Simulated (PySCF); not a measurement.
Correlation energy of Cm⁸¹⁺ (curium, charge +81)

[Ne] 3s2 3p3, high-spin 4S determinant. Calculation: PySCF 2.14, in an uncontracted even-tempered set (16 s from 30 bohr⁻², ratio 2.5; 13 p from 39 bohr⁻², ratio 2.5; 4 d from 150 bohr⁻², ratio 2.7; 4 f from 220 bohr⁻², ratio 2.7); the spin-free X2C one-electron Hamiltonian (Gaussian nucleus). Frozen: 1s2; 13 electrons correlated; the 18 highest virtual orbitals of each spin left out.

| level | correlation energy (mhartree) |
| --- | --- |
| CCSD | -603.75 |
| (T) | -0.22 |
| CCSD(T) | -603.97 |

Diagnostics: T1 = 6.4e-05, D1 = 0.0002, largest double amplitude 0.010.

Spin-orbit coupling is strong in this species (close to jj coupling), so the high-spin LS determinant is a model state, not a physical level.

Cost of the coupled-cluster step: roughly 20 core-seconds, for 13 correlated electrons.

Iterations:

```
CC2 = 0
CCSD nocc = (np.int64(8), np.int64(5)), nmo = (84, 84)
frozen orbitals [[0, 85, 86, 87, 88, 89, 90, 91, 92, 93, 94, 95, 96, 97, 98, 99, 100, 101, 102], [0, 85, 86, 87, 88, 89, 90, 91, 92, 93, 94, 95, 96, 97, 98, 99, 100, 101, 102]]
max_cycle = 100
direct = 0
conv_tol = 1e-08
conv_tol_normt = 1e-06
diis_space = 8
diis_start_cycle = 0
Init t2, MP2 energy = -0.597856197799181
Init E_corr(UCCSD) = -0.597856197799181
cycle = 1  E_corr(UCCSD) = -0.603193855092462  dE = -0.00533765729  norm(t1,t2) = 0.00194831
cycle = 2  E_corr(UCCSD) = -0.603703930110207  dE = -0.000510075018  norm(t1,t2) = 0.000182583
cycle = 3  E_corr(UCCSD) = -0.603752198334228  dE = -4.8268224e-05  norm(t1,t2) = 1.78933e-05
cycle = 4  E_corr(UCCSD) = -0.603752061485973  dE = 1.36848255e-07  norm(t1,t2) = 3.0258e-07
cycle = 5  E_corr(UCCSD) = -0.603752060966927  dE = 5.19045695e-10  norm(t1,t2) = 1.79617e-09
UCCSD converged
E(UCCSD) = -22311.26390263506  E_corr = -0.6037520609669269
UCCSD(T) correction = -0.000224107180496081
```

At this charge the one-electron X2C treatment keeps the bare 1/r₁₂, with no two-electron picture change or Breit term. The effect here is smaller than on the frozen 1s shell; and a scalar Hamiltonian misses the large spin-orbit splitting of the p shells, which matters for ns² → np² pairs.

Spin-orbit coupling is strong in this species, so the high-spin LS determinant is a model state.
